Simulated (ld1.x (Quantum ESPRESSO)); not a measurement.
**Building the PAW potential for radium (Ra) (PBE, scalar-relativistic).**

The input file (ld1.x (Quantum ESPRESSO) 7.5):

```
&input
   title='Ra', zed=88., rel=1, dft='PBE', iswitch=3,
   config='[Rn] 5f-2 6d1 7s1 7p0',
   nld=4, rlderiv=5.10, eminld=-5.0, emaxld=5.0, deld=0.02
 /
 &inputp
   pseudotype=3, lpaw=.true., tm=.true., lloc=-1, rcloc=3.00,
   nlcc=.true., new_core_ps=.true.,
   which_augfun='PSQ', rmatch_augfun=2.30,
   file_pseudopw='Ra.UPF', file_wfcaegen='ae.wfc', file_wfcncgen='nc.wfc', file_beta='beta', file_chi='chi', file_wfcusgen='us.wfc'
 /
8
6S  1  0   2.00   0.00  2.20  2.55  0.0
7S  2  0   1.00   0.00  2.20  2.55  0.0
6P  2  1   6.00   0.00  2.85  3.25  0.0
7P  3  1   0.00   0.00  2.85  3.25  0.0
6D  3  2   1.00   0.00  3.65  4.70  0.0
6D  3  2   0.00   1.30  3.65  4.70  0.0
5F  4  3  -2.00   0.35  2.90  3.85  0.0
5F  4  3  -2.00   2.75  2.90  3.85  0.0
 &test
   configts(1)='6s2 6p6 6d1 7s1 7p0'
 /
```

Command:

```bash
ld1.x < Ra.in > Ra.out
```

The program printed (shortened: banner, matrices, multipoles, cross overlaps and the repeated all-electron block are left out):

```
[... start of the log left out ...]
     s(7P/7P) =  1.000000  <r> =   7.2597  <r2> =   60.4154  r(max) =   5.9606

     ------------------------ End of All-electron run ------------------------

     --------------------- Generating PAW atomic setup --------------------

      Generating local potential from pseudized AE potential:
      Matching radius rcloc =   3.0000

      Local pseudo, rcloc= 2.997 Estimated cut-off energy=     2.79 Ry

      Computing core charge for nlcc:

       r > 1.35 : true rho core
      Core charge pseudized with two Bessel functions
      Integrated core pseudo-charge :  23.51
      Wfc-us  6S rcutus= 2.580  Estimated cut-off energy=     8.27 Ry
      Wfc-us  7S rcutus= 2.580  Estimated cut-off energy=    16.42 Ry
      Wfc-us  6P rcutus= 3.231  Estimated cut-off energy=     8.18 Ry
      Wfc-us  7P rcutus= 3.231  Estimated cut-off energy=    14.97 Ry
      Wfc-us  6D rcutus= 4.700  Estimated cut-off energy=     5.17 Ry
      Wfc-us  6D rcutus= 4.700  Estimated cut-off energy=     5.40 Ry
      Wfc-us  5F rcutus= 3.848  Estimated cut-off energy=    11.19 Ry
      Wfc-us  5F rcutus= 3.848  Estimated cut-off energy=    15.00 Ry

     Required augmentation: PSQ   radius:    2.300000

     Q pseudized with Bessel functions
     Expected ecutrho=     106.0327 due to l1=  2   l2=  3

 %%%%%%%%%%%%%%%%%%%%%%%%%%%%%%%%%%%%%%%%%%%%%%%%%%%%%%%%%%%%%%%%%%%%%%%%%%%%%%
     Error in routine new_paw_hamiltonian (1):
     negative rho
 %%%%%%%%%%%%%%%%%%%%%%%%%%%%%%%%%%%%%%%%%%%%%%%%%%%%%%%%%%%%%%%%%%%%%%%%%%%%%%

     stopping ...
```

The run stopped because the spherical valence density built from the smooth waves and the augmentation charge turned negative at some radius.

The run took about 0.16 s on one core of a shared server CPU.
